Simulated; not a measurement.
Results of a calculation; reference values are marked as such.
Re8+, 67 electrons, occupied as [Kr] 4d10 4f13.75 5s2 5p5.25 (fractional occupations, a model configuration). Code: a radial shooting solver on a logarithmic mesh with Libxc functionals. Model: scalar-relativistic Kohn-Sham, B86b exchange with PBE correlation, spin-polarised, spherical densities, point nucleus; open shells are filled with parallel spins first (spin-orbit coupling, left out, can overturn this in heavy ions).

Normalised radial functions P(r) = r R(r), r in bohr:

r,5s up,5s down,5p up
0.001005,0.0716,0.0717,0.0020
0.001319,0.0874,0.0875,0.0032
0.001731,0.1058,0.1059,0.0050
0.002272,0.1266,0.1267,0.0078
0.002982,0.1489,0.1490,0.0123
0.003914,0.1712,0.1714,0.0192
0.005138,0.1907,0.1909,0.0298
0.006744,0.2028,0.2030,0.0457
0.008852,0.2008,0.2010,0.0689
0.01162,0.1763,0.1764,0.1016
0.01525,0.1204,0.1205,0.1449
0.02002,0.0278,0.0278,0.1970
0.02628,-0.0962,-0.0963,0.2499
0.03449,-0.2265,-0.2268,0.2856
0.04527,-0.3118,-0.3121,0.2747
0.0599,-0.2803,-0.2806,0.1789
0.07862,-0.0879,-0.0880,-0.0103
0.1032,0.2148,0.2151,-0.2477
0.1355,0.4418,0.4423,-0.4030
0.1778,0.3532,0.3535,-0.3137
0.2334,-0.1009,-0.1011,0.0596
0.3063,-0.5841,-0.5848,0.4886
0.4021,-0.5802,-0.5806,0.5771
0.5278,0.0523,0.0529,0.1337
0.6927,0.8481,0.8493,-0.5795
0.9093,1.2064,1.2063,-1.0700
1.193,0.9717,0.9706,-1.0494
1.567,0.4872,0.4874,-0.6543
2.056,0.1463,0.1470,-0.2559
2.699,0.0235,0.0238,-0.0571
3.543,0.0017,0.0017,-0.0062

5s up: eigenvalue -200.35 eV, 4 radial nodes at r = 0.0214, 0.0855, 0.222, 0.519 bohr, <r> = 0.997 bohr, 90 % of the charge inside 1.41 bohr. 5s down: eigenvalue -199.36 eV, 4 radial nodes at r = 0.0214, 0.0855, 0.222, 0.519 bohr, <r> = 0.997 bohr, 90 % of the charge inside 1.42 bohr. 5p up: eigenvalue -158.85 eV, 3 radial nodes at r = 0.0777, 0.225, 0.557 bohr, <r> = 1.12 bohr, 90 % of the charge inside 1.60 bohr.

The calculation behind this needed 0.34 s of wall time on one thread (processor not recorded).
